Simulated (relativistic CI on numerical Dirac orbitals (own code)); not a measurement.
**Energy levels of No43+**

Calculated at this level of theory: Dirac-Coulomb-Breit CI, separate exchange-only KLI orbitals for each configuration, QED by a radiative potential, unscaled Slater integrals (own radial code, finite nucleus).

Configurations in the expansion (outside the closed core [Ar] 3d10): 4s²4p⁶4d¹⁰4f¹³, 4s²4p⁶4d⁹4f¹⁴, 4s²4p⁶4d¹⁰4f¹²5s, 4s²4p⁶4d¹⁰4f¹¹5s², 4s²4p⁶4d¹⁰4f¹²5p, 4s²4p⁵4d¹⁰4f¹⁴, 4s²4p⁶4d¹⁰4f¹¹5s5p, 4s²4p⁶4d¹⁰4f¹²5d, 4s²4p⁶4d⁹4f¹³5s, 4s²4p⁶4d¹⁰4f¹¹5p², 4s²4p⁶4d⁹4f¹²5s², 4s4p⁶4d¹⁰4f¹⁴, 4s²4p⁶4d⁸4f¹⁴5s, 4s²4p⁶4d¹⁰4f¹²5f, 4s²4p⁶4d⁹4f¹³5p, 4s²4p⁶4d¹⁰4f¹²6s. Levels of other configurations are missing.

The lowest level is 4s²4p⁶4d¹⁰4f¹³ ²F°7/2, with 100 % of that term; Hund's rules for 4s²4p⁶4d¹⁰4f¹³ give ²F° with J = 7/2, in agreement.

| No. | Configuration | Term | J | E (Ry) | % | Next component (%) | Landé g | Lifetime (s) |
| --- | --- | --- | --- | --- | --- | --- | --- | --- |
| 1 | 4s²4p⁶4d¹⁰4f¹³ | ²F° | 7/2 | 0.0000 | 100 |  | 1.136 |  |
| 2 | 4s²4p⁶4d¹⁰4f¹³ | ²F° | 5/2 | 1.6150 | 100 |  | 0.849 | 1.17e-05 |
| 3 | 4s²4p⁶4d¹⁰4f¹²5s | ⁴H | 13/2 | 22.3055 | 94 | 6 ²I | 1.215 |  |
| 4 | 4s²4p⁶4d¹⁰4f¹²5s | ²H | 11/2 | 22.4440 | 62 | 32 ⁴H | 1.086 |  |
| 5 | 4s²4p⁶4d¹⁰4f¹²5s | ⁴F | 9/2 | 22.4667 | 62 | 34 ²G | 1.237 | 2.02e-06 |
| 6 | 4s²4p⁶4d¹⁰4f¹²5s | ²F | 7/2 | 22.5549 | 40 | 38 ²G | 1.034 | 7.24e-07 |
| 7 | 4s²4p⁶4d¹⁰4f¹²5s | ²D | 5/2 | 23.0025 | 52 | 29 ⁴P | 1.260 | 5.00e-06 |
| 8 | 4s²4p⁶4d¹⁰4f¹²5s | ²D | 3/2 | 23.0255 | 53 | 23 ⁴F | 0.847 | 3.65e-06 |
| 9 | 4s²4p⁶4d¹⁰4f¹²5s | ⁴P | 1/2 | 23.8264 | 46 | 39 ²S | 2.097 |  |
| 10 | 4s²4p⁶4d¹⁰4f¹²5s | ⁴H | 9/2 | 23.9219 | 74 | 21 ²H | 0.965 | 8.33e-06 |
| 11 | 4s²4p⁶4d¹⁰4f¹²5s | ⁴H | 11/2 | 23.9232 | 67 | 33 ²H | 1.112 | 7.64e-06 |
| 12 | 4s²4p⁶4d¹⁰4f¹²5s | ⁴F | 7/2 | 24.0622 | 63 | 21 ²G | 1.065 | 2.40e-06 |
| 13 | 4s²4p⁶4d¹⁰4f¹²5s | ²G | 9/2 | 24.1065 | 38 | 31 ⁴F | 1.111 | 3.05e-06 |
| 14 | 4s²4p⁶4d¹⁰4f¹²5s | ⁴F | 5/2 | 24.1553 | 65 | 33 ²F | 0.973 | 3.67e-06 |
| 15 | 4s²4p⁶4d¹⁰4f¹²5s | ²F | 7/2 | 24.1792 | 56 | 19 ⁴F | 1.063 | 5.20e-07 |
| 16 | 4s²4p⁶4d¹⁰4f¹²5s | ⁴P | 5/2 | 24.5823 | 55 | 32 ²F | 1.289 | 3.24e-06 |
| 17 | 4s²4p⁶4d¹⁰4f¹²5s | ⁴F | 3/2 | 24.6118 | 39 | 33 ²P | 1.065 |  |
| 18 | 4s²4p⁶4d¹⁰4f¹²5s | ²I | 13/2 | 24.7126 | 94 | 6 ⁴H | 1.079 |  |
| 19 | 4s²4p⁶4d¹⁰4f¹²5s | ²I | 11/2 | 24.7217 | 93 | 6 ²H | 0.927 |  |
| 20 | 4s²4p⁶4d¹⁰4f¹²5s | ⁴P | 3/2 | 24.8801 | 66 | 31 ²P | 1.568 |  |
| 21 | 4s²4p⁶4d¹⁰4f¹²5s | ²P | 1/2 | 24.9783 | 70 | 30 ⁴P | 1.262 |  |
| 22 | 4s²4p⁶4d¹⁰4f¹²5s | ⁴H | 7/2 | 25.5868 | 67 | 29 ²G | 0.744 | 1.78e-06 |
| 23 | 4s²4p⁶4d¹⁰4f¹²5s | ²H | 9/2 | 25.6754 | 47 | 25 ²G | 0.981 | 2.27e-06 |
| 24 | 4s²4p⁶4d¹⁰4f¹²5s | ²D | 3/2 | 26.0734 | 46 | 36 ⁴F | 0.758 | 6.86e-07 |
| 25 | 4s²4p⁶4d¹⁰4f¹²5s | ²D | 5/2 | 26.0911 | 44 | 25 ²F | 1.135 | 1.72e-07 |
| 26 | 4s²4p⁶4d¹⁰4f¹²5s | ²S | 1/2 | 27.1588 | 60 | 24 ⁴P | 1.960 |  |
| 27 | 4s²4p⁶4d¹⁰4f¹²5p | ⁴G° | 11/2 | 29.0250 | 57 | 22 ²H° | 1.189 | 1.62e-11 |
| 28 | 4s²4p⁶4d¹⁰4f¹²5p | ²I° | 13/2 | 29.1225 | 43 | 27 ⁴I° | 1.111 | 1.56e-11 |
| 29 | 4s²4p⁶4d¹⁰4f¹²5p | ²F° | 7/2 | 29.1858 | 32 | 32 ⁴D° | 1.189 | 1.61e-11 |
| 30 | 4s²4p⁶4d¹⁰4f¹²5p | ²G° | 9/2 | 29.2535 | 36 | 27 ²H° | 1.084 | 1.56e-11 |
| 31 | 4s²4p⁶4d¹⁰4f¹²5p | ²D° | 3/2 | 29.7191 | 37 | 29 ²P° | 1.129 | 1.60e-11 |
| 32 | 4s²4p⁶4d¹⁰4f¹²5p | ²F° | 5/2 | 29.7568 | 46 | 24 ²D° | 0.980 | 1.56e-11 |
| 33 | 4s²4p⁶4d¹⁰4f¹²5p | ²P° | 1/2 | 30.5911 | 53 | 34 ⁴D° | 0.665 | 1.55e-11 |
| 34 | 4s²4p⁶4d¹⁰4f¹²5p | ⁴I° | 11/2 | 30.6459 | 52 | 20 ²I° | 0.991 | 1.57e-11 |
| 35 | 4s²4p⁶4d¹⁰4f¹²5p | ⁴G° | 9/2 | 30.6520 | 33 | 32 ⁴H° | 1.045 | 1.58e-11 |
| 36 | 4s²4p⁶4d¹⁰4f¹²5p | ⁴G° | 7/2 | 30.7896 | 28 | 26 ²G° | 1.031 | 1.60e-11 |
| 37 | 4s²4p⁶4d¹⁰4f¹²5p | ²H° | 9/2 | 30.8562 | 35 | 27 ²G° | 1.004 | 1.54e-11 |
| 38 | 4s²4p⁶4d¹⁰4f¹²5p | ⁴F° | 5/2 | 30.8621 | 40 | 28 ⁴D° | 1.120 | 1.58e-11 |
| 39 | 4s²4p⁶4d¹⁰4f¹²5p | ²F° | 7/2 | 30.9415 | 31 | 31 ⁴G° | 1.058 | 1.52e-11 |
| 40 | 4s²4p⁶4d¹⁰4f¹²5p | ⁴P° | 3/2 | 31.3022 | 26 | 20 ²D° | 1.208 | 1.58e-11 |
| 41 | 4s²4p⁶4d¹⁰4f¹²5p | ²D° | 5/2 | 31.3738 | 27 | 26 ⁴G° | 1.062 | 1.53e-11 |
| 42 | 4s²4p⁶4d¹⁰4f¹²5p | ²K° | 13/2 | 31.4278 | 69 | 28 ²I° | 0.974 | 1.57e-11 |
| 43 | 4s²4p⁶4d¹⁰4f¹²5p | ²H° | 11/2 | 31.4686 | 61 | 34 ²I° | 1.035 | 1.56e-11 |
| 44 | 4s²4p⁶4d¹⁰4f¹²5p | ⁴P° | 1/2 | 31.5770 | 52 | 28 ⁴D° | 1.788 | 1.59e-11 |
| 45 | 4s²4p⁶4d¹⁰4f¹²5p | ⁴D° | 3/2 | 31.7145 | 47 | 30 ²P° | 1.251 | 1.51e-11 |
| 46 | 4s²4p⁶4d¹⁰4f¹²5p | ⁴I° | 9/2 | 32.3195 | 50 | 36 ²H° | 0.839 | 1.57e-11 |
| 47 | 4s²4p⁶4d⁹4f¹⁴ | ²D | 5/2 | 32.3636 | 100 |  | 1.192 | 2.51e-13 |
| 48 | 4s²4p⁶4d¹⁰4f¹²5p | ²G° | 7/2 | 32.4830 | 42 | 27 ⁴H° | 0.887 | 1.50e-11 |
| 49 | 4s²4p⁶4d¹⁰4f¹²5p | ²F° | 5/2 | 32.8190 | 44 | 28 ⁴G° | 0.889 | 1.55e-11 |
| 50 | 4s²4p⁶4d¹⁰4f¹²5p | ²D° | 3/2 | 32.9082 | 40 | 24 ²P° | 0.988 | 1.50e-11 |
| 51 | 4s²4p⁶4d¹⁰4f¹²5p | ²P° | 1/2 | 33.9789 | 70 | 22 ⁴D° | 0.658 | 1.50e-11 |
| 52 | 4s²4p⁶4d⁹4f¹⁴ | ²D | 3/2 | 38.1219 | 100 |  | 0.791 | 1.77e-13 |
| 53 | 4s²4p⁶4d¹⁰4f¹²5p | ⁴I° | 15/2 | 40.3785 | 94 | 6 ²K° | 1.185 | 7.82e-13 |
| 54 | 4s²4p⁶4d¹⁰4f¹²5p | ²G° | 9/2 | 40.4534 | 62 | 25 ⁴G° | 1.109 | 8.50e-13 |
| 55 | 4s²4p⁶4d¹⁰4f¹²5p | ⁴G° | 11/2 | 40.4775 | 46 | 44 ²H° | 1.165 | 8.10e-13 |
| 56 | 4s²4p⁶4d¹⁰4f¹²5p | ²G° | 9/2 | 40.6247 | 45 | 40 ⁴F° | 1.170 | 7.98e-13 |
| 57 | 4s²4p⁶4d¹⁰4f¹²5p | ⁴H° | 13/2 | 40.6401 | 66 | 30 ²I° | 1.170 | 7.67e-13 |
| 58 | 4s²4p⁶4d¹⁰4f¹²5p | ²F° | 7/2 | 40.6496 | 48 | 24 ⁴D° | 1.146 | 8.22e-13 |
| 59 | 4s²4p⁶4d¹⁰4f¹²5p | ²F° | 5/2 | 40.6858 | 40 | 40 ²D° | 1.032 | 8.21e-13 |
| 60 | 4s²4p⁶4d¹⁰4f¹²5p | ⁴G° | 11/2 | 40.7708 | 48 | 42 ²H° | 1.166 | 7.59e-13 |
| 61 | 4s²4p⁶4d¹⁰4f¹²5p | ²D° | 5/2 | 41.0648 | 50 | 19 ²F° | 1.164 | 8.12e-13 |
| 62 | 4s²4p⁶4d¹⁰4f¹²5p | ²P° | 3/2 | 41.1628 | 44 | 26 ²D° | 1.130 | 8.18e-13 |
| 63 | 4s²4p⁶4d¹⁰4f¹²5p | ²F° | 7/2 | 41.2970 | 51 | 26 ⁴D° | 1.168 | 7.54e-13 |
| 64 | 4s²4p⁶4d¹⁰4f¹²5p | ²P° | 1/2 | 41.3466 | 59 | 24 ⁴D° | 0.740 | 7.74e-13 |
| 65 | 4s²4p⁶4d¹⁰4f¹²5p | ⁴G° | 7/2 | 41.9123 | 58 | 28 ²G° | 0.991 | 8.47e-13 |
| 66 | 4s²4p⁶4d¹⁰4f¹²5p | ⁴I° | 13/2 | 41.9881 | 69 | 28 ²I° | 1.096 | 7.81e-13 |
| 67 | 4s²4p⁶4d¹⁰4f¹²5p | ⁴G° | 9/2 | 42.0353 | 41 | 25 ⁴H° | 1.056 | 8.10e-13 |
| 68 | 4s²4p⁶4d¹⁰4f¹²5p | ²P° | 3/2 | 42.1023 | 38 | 20 ²D° | 1.337 | 7.64e-13 |
| 69 | 4s²4p⁶4d¹⁰4f¹²5p | ⁴H° | 11/2 | 42.1788 | 44 | 24 ²H° | 1.095 | 7.70e-13 |
| 70 | 4s²4p⁶4d¹⁰4f¹²5p | ⁴G° | 5/2 | 42.2012 | 27 | 24 ²F° | 0.998 | 8.23e-13 |

Energies count from the lowest computed level; ° marks odd parity; lifetimes are radiative, by E1, M1, E2, M2 decay to levels of this space only; some are left blank where a channel outside the calculation adds to the decay or the decay crosses a small, uncertain gap.

The mean weight of the leading LS term, summed over parents, in these 70 levels is 55 %, and that of the leading jj configuration (from the same eigenvectors) 98 %, so jj coupling describes them better and the LS labels are nominal.

At this charge energies of transitions that change n are usually good to better than 1 %, and those within a shell (Δn = 0) to a few per cent.

LS names give the leading component of a level, which can be under half, so a name can repeat, a term be missing and a line seem to break the LS rules.

Timing: the calculation behind this took 2.9 s of wall time on one thread (processor not recorded).
